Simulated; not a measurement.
Polarisability of the caesium ion Cs+, [Xe], at imaginary frequency. Calculated with a radial shooting solver on a logarithmic mesh with Libxc functionals: scalar-relativistic Kohn-Sham, LDA (Slater exchange, Perdew-Wang correlation), spin-unpolarised, spherical densities, finite nucleus; Fermi nuclear charge, rms radius 4.8041 fm. Response by self-consistent Sternheimer equations with the Hartree and adiabatic LDA kernel, the relativistic mass of each level held fixed and spin-orbit coupling left out.

w (hartree),alpha1(iw) (bohr^3),alpha2(iw) (bohr^5)
0.00266,16.22,90.94
0.0143,16.21,90.91
0.0360,16.17,90.74
0.0697,16.03,90.18
0.118,15.70,88.80
0.186,15.01,85.85
0.280,13.74,80.28
0.413,11.74,70.96
0.605,9.110,57.54
0.892,6.288,41.42
1.35,3.841,25.65
2.12,2.091,13.27
3.59,0.9964,5.526
6.94,0.3665,1.711
17.5,0.07986,0.3035

Static values: alpha1 = 16.22 bohr^3 (2.403 angstrom^3; uncoupled 27.29), alpha2 = 90.94 bohr^5, alpha3 = 1023 bohr^7. C6 = 140.9, C8 = 4217, triple-dipole C9 = 1645 atomic units. One-pole (London) frequency 4 C6 / (3 alpha1^2) = 0.714 hartree, against 0.692 for minus the highest occupied eigenvalue.

Time and hardware: the run behind this took 0.55 s on one thread (processor not recorded).
